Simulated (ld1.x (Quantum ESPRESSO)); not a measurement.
# LDA (PZ) PAW dataset for potassium (K), scalar-relativistic all-electron reference.

* Element: K (Z = 19)
* Generator: ld1.x (Quantum ESPRESSO) 7.5
* Type: PAW
* Functional: LDA (PZ)
* Relativity: scalar-relativistic
* Frozen core: [Ar]
* Valence charge: 1
* Reference configuration: 4s1 4p0
* Partial waves: 4s (bound): rcut 2.35, rcutus 2.85 bohr; 4s channel at 1.6 Ry: rcut 2.35, rcutus 2.85 bohr; 4p (bound, empty): rcut 3.60, rcutus 4.10 bohr; 4p channel at 0.35 Ry: rcut 3.60, rcutus 4.10 bohr; 3d channel at -0.1 Ry: rcut 4.20, rcutus 4.65 bohr; 3d channel at 2.65 Ry: rcut 4.20, rcutus 4.65 bohr
* Local potential: all-electron potential smoothed inside 3.90 bohr (lloc = -1)
* Core correction: Bessel-smoothed model core, default radius (core density twice the valence density)
* Augmentation charge: BESSEL, radius 1.95 bohr

All-electron outer shells of the reference configuration (LDA (PZ), scalar-relativistic, ld1.x):

| shell | level (eV) | outermost node (bohr) | outermost maximum (bohr) |
| --- | --- | --- | --- |
| 3s | -35.18 | 0.48 | 1.07 |
| 3p | -18.83 | 0.45 | 1.15 |
| 4s | -2.43 | 1.59 | 4.03 |
| 4p | -0.84 | 1.88 | 5.71 |

Task: Is a potential produced?

Result: No. ld1.x (Quantum ESPRESSO) 7.5 stopped with "new_paw_hamiltonian: negative rho": the spherical valence density built from the smooth waves and the augmentation charge turned negative at some radius.

Cost: the calculation behind this lasted 0.14 s of wall time on one thread (processor not recorded).
